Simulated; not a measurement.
Reactions of `BN[SiH3]`.

Calculated with an electronic-structure code (gas phase, PBE0-D4/def2-TZVP geometries, no zero-point term in ΔE). CCSD(T)/CBS is the MP2 limit (def2-TZVPP, def2-QZVPP) plus CCSD(T) − MP2 in def2-TZVPP, frozen cores. This one scheme is used for every species. def2 core potentials past Kr. For Sn outer-core shells are correlated without core-valence functions, which leaves a few kJ/mol of doubt a bond. One conformer a species, not always the lowest. Close contacts that the SMILES don't draw, and that count in the energies: H···Al 1.92 Å in `B[S][Al]([F])[F]`.

Q: Order these by ΔE at CCSD(T)/CBS, lowest first. (Best estimate.)
A. `BN[SiH3]` + `O[SiH](O)F` → `BO[SiH](O)F` + `N[SiH3]`
B. `BN[SiH3]` + `[OH][Sn][OH]` → `[OH][Sn][O][SiH3]` + `BN`
C. `BN[SiH3]` + `OB(F)F` → `FB(F)O[SiH3]` + `BN`
D. `BN[SiH3]` + `C=CCN` → `BNCC=C` + `N[SiH3]`
E. `BN[SiH3]` + `[F][Al]([F])[SH]` → `B[S][Al]([F])[F]` + `N[SiH3]`
F. `BN[SiH3]` + `N=C([SiH3])S` → `N=C([SiH3])S[SiH3]` + `BN`
G. `BN[SiH3]` + `[NH2][AlH][OH]` → `B[O][AlH][NH2]` + `N[SiH3]`

A: B (-0.71 eV), C (-0.50 eV), D (-0.23 eV), F (-0.12 eV), G (-0.01 eV), A (+0.11 eV), E (+0.45 eV).

Largest T1 diagnostic: 0.018, for `[OH][Sn][OH]`.

Wall-clock times of runs on species here (5 to 13 atoms): PBE0-D4/def2-TZVPP single point (17 runs), 0.6 to 4.7 s each; PBE0-D4/def2-TZVP vibrational analysis (16 runs), 9 s to 2.8 min each. They ran on 2 to 4 threads of various AMD EPYC, Arm Neoverse and Intel Xeon processors (where recorded). Some hosts were shared with other jobs. The program was a development build.
